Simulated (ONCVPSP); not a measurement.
**radium (Ra) ONCV: all-electron and pseudo phase curves**

| Property | Result |
| --- | --- |
| Element | Ra (Z = 88) |
| Generator | ONCVPSP 4.0.1 |
| Type | optimised norm-conserving Vanderbilt (ONCV) |
| Functional | PBE |
| Relativity | scalar-relativistic |
| Frozen core | [Xe] 4f14 5d10 |
| Valence charge | 10 |
| Reference configuration | 6s2 6p6 7s2 |
| Partial waves | 6s+7s: rc 2.55 bohr, ncon 4, nbas 8, qcut 3.9 1/bohr, 3 projectors, debl 1.4 Ha; 6p: rc 2.20 bohr, ncon 5, nbas 9, qcut 4.1 1/bohr, 2 projectors, debl 0.5 Ha; d scattering state at 0.08 Ha: rc 2.30 bohr, ncon 3, nbas 8, qcut 4.6 1/bohr, 2 projectors, debl 2 Ha |
| Local potential | polynomial inside 1.80 bohr (lpopt 5, dvloc0 0 Ha) |
| Core correction | none |

In the p channel the program set the typed energies aside and used -0.609, 0.250 Ha. In the d channel the program set the typed energies aside and used 0.050, 2.050 Ha.

The phase is arctan(r·R′/R) of the radial function R(r), unwrapped; energies in Ha, scanned from -3 to 5 Ha. A pole is an energy at which the radial function vanishes at the test radius. The pseudo phase is shifted by a multiple of π to meet the all-electron one at the reference energy, and phase errors are pseudo minus all-electron; the curves can meet again beyond the range given. Levels narrower than the energy grid can be missing from the lists of poles.

```
channel  radius (bohr)  reference energy (Ha)  poles, all-electron      poles, pseudo  unbroken range about the reference energy with phases within 0.05 rad  phase error 1 Ha above the reference energy (rad)
      s           2.59                  -0.12          -1.05, 3.10  -1.05, 3.10, 3.68                                                              below 3.6                                             +0.000
      p           2.23                  -0.61                 0.58         0.58, 3.89                                                              below 2.4                                             -0.000
      d           2.34                   0.05          -2.52, 1.98         1.98, 4.63                                                            -2.3 to 3.3                                             -0.001
```

Note: no bound ghost flagged; GHOST(+) flagged for s at 99.2 eV, p at 106.2 eV.

Phases in the s channel:

```tsv
E (Ha)	all-electron	pseudo
-2.98	1.330	1.330
-2.54	1.280	1.280
-2.10	1.170	1.170
-1.66	0.594	0.594
-1.22	-1.426	-1.426
-0.78	-1.694	-1.694
-0.34	-1.844	-1.844
0.10	-2.085	-2.085
0.54	-2.874	-2.874
0.98	-4.076	-4.076
1.42	-4.428	-4.428
1.86	-4.560	-4.560
2.30	-4.631	-4.631
2.74	-4.680	-4.680
3.18	-4.719	-4.720
3.62	-4.755	-4.814
4.06	-4.796	-7.930
4.50	-4.851	-7.982
4.94	-4.947	-8.067
```

Cost: the ONCVPSP run behind this took 4.2 s of wall time on one thread (processor not recorded).
